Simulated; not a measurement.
The numbers below are computed, except where a source is named.
Species: Db IX. Configuration: [Rn] 5f11. Level of theory: scalar-relativistic Kohn-Sham, BLYP, spin-polarised, spherical densities, finite nucleus; open shells are filled with parallel spins first (spin-orbit coupling, left out, can overturn this in heavy ions); Fermi nuclear charge, rms radius 5.96 fm (estimated from 0.836 A^(1/3) + 0.57 fm) (a radial shooting solver on a logarithmic mesh with Libxc functionals).

Unscreened Slater integrals over Kohn-Sham orbitals (cm^-1). They are taken over the spin-up orbitals.

\begin{tabular}{lr}
integral & value \\ \hline
F0(5f,5f) & 238510 \\
F2(5f,5f) & 121870 \\
F4(5f,5f) & 81133 \\
F6(5f,5f) & 60210 \\
F0(5f,6p) & 178770 \\
F2(5f,6p) & 75743 \\
G2(5f,6p) & 39271 \\
G4(5f,6p) & 31095 \\
F0(5f,6s) & 204120 \\
G3(5f,6s) & 56362 \\
F0(6p,6p) & 154950 \\
F2(6p,6p) & 85688 \\
F0(6p,6s) & 167510 \\
G1(6p,6s) & 102850 \\
F0(6s,6s) & 185890 \\
\end{tabular}

Derived for the open shells (J is the average intra-shell exchange parameter used in DFT+U). 5f: F4/F2 = 0.666, F6/F2 = 0.494, J = (286 F2 + 195 F4 + 250 F6)/6435 = 10210 cm^-1.

Time and hardware: the calculation behind this took 0.34 s of wall time on one thread (processor not recorded).
